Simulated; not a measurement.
A set of 12 reactions (redistribution), with CCSD(T)/CBS values in kJ/mol:

| reaction | ΔE |
| --- | --- |
| `F[Si](F)(F)[SiH3]` + `C[CH2][SnH3]` → `F[Si](F)(F)[SnH3]` + `CC[SiH3]` | -34.4 |
| `CB(N)N` + `CO[SiH]([SiH3])Cl` → `CB(N)[SiH3]` + `CO[SiH](N)Cl` | 28.7 |
| `[CH3][Ge]([CH3])([F])[Cl]` + `C[SiH](O)[SbH2]` → `[CH3][Ge]([CH3])([OH])[F]` + `C[SiH](Cl)[SbH2]` | 23.8 |
| `[O]=[Nb]([F])([Cl])[Cl]` + `[OH][Ta]([OH])([OH])([OH])[OH]` → `[O]=[Nb]([OH])([Cl])[Cl]` + `[OH][Ta]([OH])([OH])([OH])[F]` | -34.5 |
| `CC[O][AlH2]` + `C=C[Si](O)(O)O` → `C=[CH][AlH2]` + `CCO[Si](O)(O)O` | 17.4 |
| `C[CH2][Mg][O]C` + `[O]=[Mo](=[O])([F])[F]` → `C[CH2][Mg][F]` + `C[O][Mo](=[O])(=[O])[F]` | -57.8 |
| `[F][AlH][SH]` + `C[SiH2]SP` → `[F][AlH][PH2]` + `C[SiH2]SS` | 116.2 |
| `C[CH2][In]([OH])[Cl]` + `[F][In]([F])[O][SiH3]` → `[OH][In]([Cl])[O][SiH3]` + `C[CH2][In]([F])[F]` | -20.7 |
| `[Cl][In]([Cl])[Cl]` + `C[O][Ga]([OH])[OH]` → `C[O][In]([Cl])[Cl]` + `[OH][Ga]([OH])[Cl]` | 22.4 |
| `CN[SiH](F)OC` + `N#CB(F)F` → `CO[SiH](F)C#N` + `CNB(F)F` | -61.4 |
| `OB[Si](F)(F)Cl` + `C[S][GeH2][Cl]` → `F[Si](F)(Cl)[S][GeH2][Cl]` + `CBO` | -143.2 |
| `C[Si](N)(F)BO` + `C[O][GeH3]` → `CO[Si](C)(N)F` + `O[BH][GeH3]` | -119.7 |

Program: an electronic-structure code. Geometries: PBE0-D4/def2-TZVP. ΔE: electronic, gas phase. CCSD(T)/CBS is the MP2 limit (def2-TZVPP, def2-QZVPP) plus CCSD(T) − MP2 in def2-TZVPP, frozen cores. This one scheme is used for every species. Functionals use def2-TZVPP. B3LYP here is the variant with VWN-RPA as its local correlation; programs differ in this. def2 core potentials past Kr. For Ga, Ge, In, Mg, Mo, Nb, Sb, Sn, Ta outer-core shells are correlated without core-valence functions, which leaves a few kJ/mol of doubt a bond. Scalar relativity is left out up to krypton. One conformer a species, not always the lowest.

**Question.** Give the mean, mean absolute and largest difference (level minus CCSD(T)/CBS, kJ/mol) for: PBE0-D4, ωB97X-V, ωB97M-V, B2PLYP, PBE, r2SCAN, PBE0, B3LYP, HF/def2-TZVPP, MP2/def2-TZVPP, SCS-MP2/def2-TZVPP, CCSD(T)/def2-TZVPP, MP2/def2-QZVPP, MP2/CBS(def2). (Best estimate.)

**Answer.** The calculation gave: 
```csv
level,mean,mean absolute,largest
PBE0-D4,0.2,2.3,-6.2
ωB97X-V,1.1,2.3,7.2
ωB97M-V,-0.7,2.2,-8.3
B2PLYP,1.1,2.0,4.2
PBE,2.0,5.5,13.1
r2SCAN,-0.1,2.0,4.0
PBE0,1.0,3.2,-6.4
B3LYP,1.7,4.1,11.8
HF/def2-TZVPP,1.6,6.1,11.7
MP2/def2-TZVPP,0.0,2.6,-8.3
SCS-MP2/def2-TZVPP,1.3,2.0,6.3
CCSD(T)/def2-TZVPP,0.6,1.3,2.9
MP2/def2-QZVPP,-0.3,2.4,-9.3
MP2/CBS(def2),-0.6,2.3,-9.8
```

The largest T1 diagnostic in the set is 0.025, for `[O]=[Mo](=[O])([F])[F]` (customary mark 0.02).

CCSD(T)/CBS is a level of theory with its own doubt, and the functionals carry their triple-zeta basis error, so these figures describe this set and don't rank the functionals.

Wall times of runs on species here (4 to 15 atoms): PBE0-D4/def2-TZVPP single point (48 runs), 0.8 to 6.5 s each on 2 to 4 threads, plus one NVIDIA H100 GPU for 6 of the runs; B97M-V/def2-TZVPP single point (41 runs), 2.1 to 17 s each on 2 to 4 threads, plus one NVIDIA H100 GPU for 2 of the runs; wB97M-V/def2-TZVPP single point (48 runs), 2.9 to 22 s each on 2 to 4 threads, plus one NVIDIA H100 GPU for 6 of the runs; PBE0-D4/def2-TZVP relaxation (48 runs), 7.5 s to 3.7 min each on 2 to 4 threads, plus one NVIDIA H100 GPU for 9 of the runs; CCSD(T)/def2-TZVPP single point (48 runs), 3.6 s to 12 min each on 2 to 4 threads, plus one NVIDIA H100 GPU for 10 of the runs; CCSD(T)/def2-QZVPP single point, 4.3 min on 2 threads. They ran on various AMD EPYC, Arm Neoverse and Intel Xeon processors (where recorded). Some hosts and some GPUs were shared, and the program was a development build.
